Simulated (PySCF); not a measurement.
**What settings do to a single point of Nd2H6**

The sound run of Nd2H6 (singlet in the valence; each metal's 4f electrons, 3 of them, lie in its core potential, out of spins and levels) uses PySCF 2.14.0, RKS r2SCAN, Nd lcecp-1-SVP with ECP49, H def2-SVP; non-relativistic Hamiltonian with scalar-relativistic core potentials where named; density fitting; no spin-orbit coupling, grid (50, 194), threshold 1e-8 Eh and 55 cycles, at the relaxed geometry:

```xyz
8

Nd    0.0000    0.0000    1.8425
Nd    0.0000    0.0000   -1.8425
H     1.2697    0.0000    0.0000
H    -1.2697    0.0000    0.0000
H     0.0000    1.7321    2.9541
H     0.0000   -1.7321    2.9541
H     0.0000    1.7321   -2.9541
H     0.0000   -1.7321   -2.9541
```

There Nd1 has a Mulliken charge of 0.79 e and the dipole about the centre of mass is 0.00 D. Each run below changes one thing and starts from free metal ions and neutral atoms unless it says otherwise; with 55 cycles, smearing, a level shift and second-order steps follow where DIIS fails, and their cycles count. Energy shifts count from the sound run. On f atoms grids over 110 angular points are at least (60, 302).

| change | outcome | cycles | energy shift (eV) | largest force component (eV/Å) | charge on Nd1 (e) | dipole about the centre of mass (D) |
| --- | --- | --- | --- | --- | --- | --- |
| start from a density of up to 30 smeared cycles (not counted) | converged | 7 | 0.0000 | 0.01 | 0.79 | 0.00 |

(1) One further run converged with energy shift (eV) 0.41, largest force component (eV/Å) 0.84, charge on Nd1 (e) 0.72, dipole about the centre of mass (D) 0.00. Which change was it?
A. grid (15, 26)
B. threshold 1e-06
C. charge changed by +4, spin kept, limit 62 cycles

(2) And the other changes listed?

Unsound on purpose, so not properties of the compound: grid (15, 26).

Forces carry noise of the integration grid, about 0.01 to 0.03 eV/Å.

No frequency check is given that shows the relaxed geometry to be a minimum. An lcecp potential fixes the number of 4f electrons, so in runs with it no electron can move into or out of that shell.

## Answers

(1) A.

(2) 
| change | outcome | cycles | energy shift (eV) | largest force component (eV/Å) | charge on Nd1 (e) | dipole about the centre of mass (D) |
| --- | --- | --- | --- | --- | --- | --- |
| charge changed by +4, spin kept, limit 62 cycles | not converged | 62 | – | – | – | – |
| threshold 1e-06 | converged | 7 | 0.0000 | 0.01 | 0.79 | 0.00 |

Time and hardware: 6 timed runs behind this (inputs of 8 atoms; 1 unconverged or failed) lasted 4.3 to 47 s of wall time each (median 15 s), on 2 threads of Arm Neoverse V1. The hosts were shared with other jobs.
